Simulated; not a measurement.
O II, configuration 1s1.5 2s2 2p3 3s0.5 (fractional occupations, a model configuration). All-electron calculation, scalar-relativistic Kohn-Sham, LDA (Slater exchange, Perdew-Wang correlation), spin-unpolarised, spherical densities, finite nucleus; Fermi nuclear charge, rms radius 2.6991 fm. Program: a radial shooting solver on a logarithmic mesh with Libxc functionals.

Local quantities along the radius. ELF = 1/(1 + alpha^2) is the electron localisation function; alpha = (tau - tau_W)/tau_unif compares the Pauli kinetic energy density with that of the uniform gas. tau is taken from the large components.

```
   r/bohr * ELF (the largest magnitude, 1, reaches the edge; | marks zero)
 0.008995 |                                                      *
  0.01014 |                                                      *
  0.01143 |                                                      *
  0.01289 |                                                      *
  0.01454 |                                                      *
  0.01639 |                                                      *
  0.01848 |                                                      *
  0.02083 |                                                      *
  0.02349 |                                                      *
  0.02649 |                                                      *
  0.02986 |                                                      *
  0.03367 |                                                      *
  0.03796 |                                                      *
   0.0428 |                                                      *
  0.04826 |                                                      *
  0.05441 |                                                      *
  0.06135 |                                                      *
  0.06917 |                                                      *
  0.07799 |                                                      *
  0.08794 |                                                      *
  0.09915 |                                                      *
   0.1118 |                                                      *
    0.126 |                                                      *
   0.1421 |                                                     *
   0.1602 |                                                    *
   0.1807 |                                                  *
   0.2037 |                                            *
   0.2297 |                                *
    0.259 |                   *
   0.2943 |         *
   0.3318 |     *
   0.3741 |    *
   0.4218 |      *
   0.4756 |            *
   0.5363 |                      *
   0.6046 |                                *
   0.6817 |                                        *
   0.7686 |                                            *
   0.8667 |                                              *
   0.9771 |                                              *
    1.102 |                                              *
    1.242 |                                            *
    1.401 |                                       *
    1.579 |                              *
     1.78 |                 *
    2.007 |     *
    2.263 | *
    2.552 |*
    2.877 | *
    3.244 |      *
    3.658 |                      *
    4.124 |                                            *
     4.65 |                                                    *
    5.243 |                                                      *
    5.911 |                                                      *
    6.665 |                                                      *
    7.515 |                                                      *
    8.473 |                                                      *
    9.553 |                                                      *
    10.77 |                                                      *
```

On this mesh the ELF has minima near r = 0.37, 2.6 bohr, which separate the shells, and maxima near 0.98 (0.86).

Run time: the run behind this needed 0.06 s of wall time on one thread (processor not recorded).
